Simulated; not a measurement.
Relaxation of [NbH4]+ (start shape: seesaw). Method: PBE0-D3(BJ)/def2-TZVP with def2 ECPs, restricted.

Input:
```yaml
crystal:
  periodic: [false, false, false]
  atoms:
    - { symbol: Nb, position_ang: [-0.194, -0.336, 0.0] }
    - { symbol: H, position_ang: [-0.194, -0.336, 1.9397] }
    - { symbol: H, position_ang: [-0.194, -0.336, -1.9397] }
    - { symbol: H, position_ang: [1.7457, -0.336, 0.0] }
    - { symbol: H, position_ang: [-1.1638, 1.3439, 0.0] }
basis:
  gaussian: { orbitals: def2-TZVP }
hamiltonian:
  xc: pbe0
  dispersion: d3bj
total_charge: 1
magnetization:
  spin_polarized: false
relax:
  f_tol: 0.004
  max_steps: 150
  escape_saddle: false
```

Output:

```
[...]
integrals: 0.01 GiB planned
547 factors; their error is unknown
mean field: 0.14 GiB planned
mean field evaluation 1: about -1598.4646 eV, gradient 1.9e1 eV
mean field evaluation 2: about -1579.4469 eV, gradient 7.3e1 eV
mean field evaluation 4: about -1599.8378 eV, gradient 2.8e0 eV
mean field evaluation 8: about -1599.9170 eV, gradient 9.0e-1 eV
mean field evaluation 16: about -1599.9560 eV, gradient 2.7e-2 eV
mean field evaluation 32: about -1599.7679 eV, gradient 3.1e0 eV
mean field -1599.95597508 eV, -58.7972975950 hartree, gradient 8.4e-6 eV, S^2 0.000000; 3 other end points of the search recorded, 0 dependent functions left out
the calculation of the forces begins
reference -1599.95600236 eV, -58.7972985977 hartree; 8, 8 occupied and 56, 56 virtual orbitals, 547 factors
relax step   1: F+E_penalty+E_count = -1600.00527260 eV  Δ(F+E_penalty+E_count) = +0.000e0 eV  max|allowed force component| = 4.298e0 eV/Å  Δτ_max = 0.0000 Å  (103 SCF iters, accepted)
these checks for a lower state are left out or cut short: starts, cluster_reference, orbital_swaps, neighbouring_geometries, increment
integrals: 0.01 GiB planned
547 factors; their error is unknown
mean field: 0.14 GiB planned
mean field -1601.29759952 eV, -58.8466013839 hartree, gradient 1.8e-5 eV, S^2 0.000000; 0 other end points of the search recorded, 0 dependent functions left out
the calculation of the forces begins
reference -1601.29762425 eV, -58.8466022926 hartree; 8, 8 occupied and 56, 56 virtual orbitals, 547 factors
relax step   2: F+E_penalty+E_count = -1601.34691368 eV  Δ(F+E_penalty+E_count) = -1.342e0 eV  max|allowed force component| = 2.143e0 eV/Å  Δτ_max = 0.1950 Å  (38 SCF iters, accepted)
these checks for a lower state are left out or cut short: starts, cluster_reference, orbital_swaps, neighbouring_geometries, increment
integrals: 0.01 GiB planned
547 factors; their error is unknown
mean field: 0.14 GiB planned
mean field -1602.29276256 eV, -58.8831729511 hartree, gradient 1.7e-5 eV, S^2 0.000000; 0 other end points of the search recorded, 0 dependent functions left out
the calculation of the forces begins
reference -1602.29278517 eV, -58.8831737820 hartree; 8, 8 occupied and 56, 56 virtual orbitals, 547 factors
relax step   3: F+E_penalty+E_count = -1602.34229297 eV  Δ(F+E_penalty+E_count) = -9.954e-1 eV  max|allowed force component| = 1.622e0 eV/Å  Δτ_max = 0.1966 Å  (36 SCF iters, accepted)
these checks for a lower state are left out or cut short: starts, cluster_reference, orbital_swaps, neighbouring_geometries, increment
integrals: 0.01 GiB planned
547 factors; their error is unknown
mean field: 0.14 GiB planned
mean field evaluation 64: about -1602.8267 eV, gradient 7.5e0 eV
mean field -1602.93788609 eV, -58.9068808034 hartree, gradient 1.4e-5 eV, S^2 0.000000; 0 other end points of the search recorded, 0 dependent functions left out
the calculation of the forces begins
reference -1602.93790745 eV, -58.9068815885 hartree; 8, 8 occupied and 56, 56 virtual orbitals, 547 factors
relax step   4: F+E_penalty+E_count = -1602.98773854 eV  Δ(F+E_penalty+E_count) = -6.454e-1 eV  max|allowed force component| = 8.024e-1 eV/Å  Δτ_max = 0.1950 Å  (30 SCF iters, accepted)
these checks for a lower state are left out or cut short: starts, cluster_reference, orbital_swaps, neighbouring_geometries, increment
integrals: 0.01 GiB planned
547 factors; their error is unknown
mean field: 0.14 GiB planned
mean field -1603.29814154 eV, -58.9201199470 hartree, gradient 1.0e-5 eV, S^2 0.000000; 0 other end points of the search recorded, 0 dependent functions left out
the calculation of the forces begins
reference -1603.29816198 eV, -58.9201206983 hartree; 8, 8 occupied and 56, 56 virtual orbitals, 547 factors
relax step   5: F+E_penalty+E_count = -1603.34808802 eV  Δ(F+E_penalty+E_count) = -3.603e-1 eV  max|allowed force component| = 2.719e-1 eV/Å  Δτ_max = 0.1951 Å  (34 SCF iters, accepted)
these checks for a lower state are left out or cut short: starts, cluster_reference, orbital_swaps, neighbouring_geometries, increment
integrals: 0.01 GiB planned
547 factors; their error is unknown
mean field: 0.14 GiB planned
mean field -1603.37589833 eV, -58.9229774566 hartree, gradient 2.1e-5 eV, S^2 0.000000; 0 other end points of the search recorded, 0 dependent functions left out
the calculation of the forces begins
reference -1603.37591847 eV, -58.9229781964 hartree; 8, 8 occupied and 56, 56 virtual orbitals, 547 factors
relax step   6: F+E_penalty+E_count = -1603.42587110 eV  Δ(F+E_penalty+E_count) = -7.778e-2 eV  max|allowed force component| = 2.274e-2 eV/Å  Δτ_max = 0.1494 Å  (32 SCF iters, accepted)
these checks for a lower state are left out or cut short: starts, cluster_reference, orbital_swaps, neighbouring_geometries, increment
integrals: 0.01 GiB planned
547 factors; their error is unknown
mean field: 0.14 GiB planned
mean field evaluation 96: about -1603.3761 eV, gradient 2.2e-5 eV
mean field -1603.37607153 eV, -58.9229838215 hartree, gradient 2.2e-5 eV, S^2 0.000000; 0 other end points of the search recorded, 0 dependent functions left out
the calculation of the forces begins
reference -1603.37609167 eV, -58.9229845615 hartree; 8, 8 occupied and 56, 56 virtual orbitals, 547 factors
relax step   7: F+E_penalty+E_count = -1603.42603151 eV  Δ(F+E_penalty+E_count) = -1.604e-4 eV  max|allowed force component| = 4.128e-3 eV/Å  Δτ_max = 0.0053 Å  (28 SCF iters, accepted)
these checks for a lower state are left out or cut short: starts, cluster_reference, orbital_swaps, neighbouring_geometries, increment
integrals: 0.01 GiB planned
547 factors; their error is unknown
mean field: 0.14 GiB planned
mean field -1603.37607540 eV, -58.9229839637 hartree, gradient 4.1e-6 eV, S^2 0.000000; 0 other end points of the search recorded, 0 dependent functions left out
the calculation of the forces begins
reference -1603.37609554 eV, -58.9229847037 hartree; 8, 8 occupied and 56, 56 virtual orbitals, 547 factors
relax step   8: F+E_penalty+E_count = -1603.42603723 eV  Δ(F+E_penalty+E_count) = -5.723e-6 eV  max|allowed force component| = 1.241e-4 eV/Å  Δτ_max = 0.0012 Å  (23 SCF iters, accepted)
integrals: 0.01 GiB planned
547 factors; their error is unknown
mean field: 0.14 GiB planned
mean field -1603.37607540 eV, -58.9229839637 hartree, gradient 4.8e-6 eV, S^2 0.000000; 1 other end points of the search recorded, 0 dependent functions left out
the calculation of the forces begins
reference -1603.37609554 eV, -58.9229847037 hartree; 8, 8 occupied and 56, 56 virtual orbitals, 547 factors
Total energy: -1603.42605737 eV, -58.9248207670 hartree
Atom 0 at    -0.000015    -0.000011    -0.000000 Å, force    -0.000046    -0.000081    -0.000000 eV/Å
Atom 1 at    -0.496373    -0.859695     1.404003 Å, force    -0.000033    -0.000057    -0.000058 eV/Å
Atom 2 at    -0.496373    -0.859695    -1.404003 Å, force    -0.000033    -0.000057     0.000058 eV/Å
Atom 3 at     1.712233     0.157622     0.000000 Å, force     0.000010     0.000124     0.000000 eV/Å
Atom 4 at    -0.719572     1.561680     0.000000 Å, force     0.000102     0.000071     0.000000 eV/Å
Dipole moment:     0.000005     0.000008    -0.000000 e Å
```

Vibrations at the relaxed geometry, end of the output:

```
integrals: 0.01 GiB planned
547 factors; their error is unknown
mean field: 0.14 GiB planned
mean field -1603.37607459 eV, -58.9229839338 hartree, gradient 2.6e-6 eV, S^2 0.000000; 0 other end points of the search recorded, 0 dependent functions left out
the calculation of the forces begins
reference -1603.37609473 eV, -58.9229846741 hartree; 8, 8 occupied and 56, 56 virtual orbitals, 547 factors
Total energy: -1603.42605987 eV, -58.9248208589 hartree
Atom 0 at    -0.000015    -0.000012     0.000000 Å, force    -0.000046    -0.000080    -0.000000 eV/Å
Atom 1 at    -0.496373    -0.859695     1.404003 Å, force    -0.000038    -0.000066    -0.000077 eV/Å
Atom 2 at    -0.496373    -0.859695    -1.404003 Å, force    -0.000038    -0.000066     0.000077 eV/Å
Atom 3 at     1.712233     0.157622     0.000000 Å, force    -0.000001     0.000143     0.000000 eV/Å
Atom 4 at    -0.719572     1.561680     0.000000 Å, force     0.000124     0.000070    -0.000000 eV/Å
Dipole moment:     0.000005     0.000008    -0.000000 e Å
Vibrations: 594.79 594.82 595.05 610.00 610.14 1962.59 1962.60 1962.62 1974.51 cm⁻¹, zero-point energy 0.673675 eV
```

Outcome: the intended bonds are there, in a shape that is tetrahedral; minimum. Bonds are judged by distance (1.2 times the sum of covalent radii, 1.32 for bridging hydrogen, 1.5 where pieces are held stiffly; atoms across a flat four-ring of two O, N, S or halogen bridges, and doubly bridged s-block atoms, are not joined).
